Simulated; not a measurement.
Reaction (redistribution): `[CH3][Y]([NH2])[F]` + `F[Si](F)(F)F` → `[NH2][Y]([F])[F]` + `C[Si](F)(F)F`

Isolated molecules relaxed with PBE0-D4/def2-TZVP; ΔE leaves out vibrations. CBS: MP2 limit from def2 TZ/QZ plus the TZ coupled-cluster correction, frozen cores. DFT in def2-TZVPP. def2 core potentials past Kr. For Y outer-core shells are correlated without core-valence functions, which leaves a few kJ/mol of doubt a bond. Each species was taken in one conformer, which may not be the lowest.

Is it downhill or uphill in electronic energy at CCSD(T)/CBS, and by how much? (Best estimate.)

The program gave: Downhill: ΔE = -124.5 kJ/mol.

What do these levels give: PBE-D4, r2SCAN-D4, r2SCANh-D4, r2SCAN0-D4, ωB97M-V, B2PLYP, PBE, r2SCAN0, CAM-B3LYP, LC-ωPBE, RPA@PBE/def2-TZVPP, MP2/CBS(def2)? (Best estimate.)

Computed: PBE-D4 -142.2, r2SCAN-D4 -132.5, r2SCANh-D4 -130.4, r2SCAN0-D4 -127.6, ωB97M-V -131.4, B2PLYP -129.9, PBE -140.3, r2SCAN0 -127.3, CAM-B3LYP -136.2, LC-ωPBE -144.0, RPA@PBE/def2-TZVPP -114.9, MP2/CBS(def2) -127.3 kJ/mol.

Largest T1 diagnostic among the species: 0.014.

The D4 term adds −3.1 kJ/mol with B3LYP and −1.5 kJ/mol with PBE0; it sums over pairs of atoms, weighted by their polarisabilities, and B3LYP, whose exchange is more repulsive, gets the larger term. From r2SCAN to r2SCAN0 (25 % exact exchange), in def2-TZVPP and without D4, ΔE moves by +4.9 kJ/mol. At CCSD(T), def2-SVP lies −36.8 kJ/mol from the extrapolated value and def2-TZVPP +6.9 kJ/mol.

B3LYP here is the variant with VWN-RPA as its local correlation; programs differ in this.

Wall times of runs on species here (5 to 9 atoms): LC-wPBE/def2-TZVPP single point (3 runs), 0.9 to 2.3 s each on 4 threads; r2SCAN-D4/def2-TZVPP single point (4 runs), 1.8 to 4 s each on 2 to 4 threads; B97M-V/def2-TZVPP single point (4 runs), 2.3 to 8 s each on 2 to 4 threads; PBE0-D4/def2-TZVP vibrational analysis (4 runs), 24 to 75 s each on 2 to 4 threads. They ran on Arm Neoverse V1 or Arm Neoverse V2 (where recorded). Some hosts were shared with other jobs. The program was a development build.
